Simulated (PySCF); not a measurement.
Isomers of C6H6N2S, one conformer each; single-point electronic energies without zero-point terms and without any empirical dispersion term.

Computed with PySCF at wB97X-D/pcSseg-2, non-relativistic, each on one gas-phase PBE0-D3(BJ)/def2-TZVP geometry that isn't relaxed in the solvent. The solvent is an IEF-PCM continuum (Bondi radii, 1.10 Å for H, scaled by 1.2). Specific hydrogen bonds and non-electrostatic terms are outside this model.

| isomer | relative energy, gas (kJ/mol) | dipole (D) |
| --- | --- | --- |
| `NC(=S)c1cccnc1` | 0.0 | 2.66 |
| `NC(=S)c1ccncc1` | 3.1 | 3.91 |

How do the relative energies look in chloroform (ε = 4.711)?

```
          isomer  relative energy, solvent (kJ/mol)  E(solvent) − E(gas) (kJ/mol)  dipole in solvent (D)
`NC(=S)c1cccnc1`                                0.0                         -33.6                   3.67
`NC(=S)c1ccncc1`                                2.5                         -34.3                   5.32
```

The order is unchanged. Conformers: `[NH2:1][C:2](=[S:3])[c:4]1[cH:5][cH:6][cH:7][n:8][cH:9]1` with H–N1–C2–S3 168° and 2°, N1–C2–C4–C5 153°; `[NH2:1][C:2](=[S:3])[c:4]1[cH:5][cH:6][n:7][cH:8][cH:9]1` with H–N1–C2–S3 -2° and -170°, N1–C2–C4–C5 -147°. `NC(=S)c1ccncc1` gains most from the continuum, and it has the largest gas-phase dipole. The gains span 0.7 kJ/mol, the gas-phase energies 3.1 kJ/mol.

Time and hardware: 4 timed runs behind this (wB97X-D/pcSseg-2 NMR shielding; inputs of 15 atoms) took 3.3 to 3.6 min of wall time each, on 2 threads of AMD EPYC or Intel Xeon at 2.5 GHz. The hosts were shared with other jobs, which can slow a run.
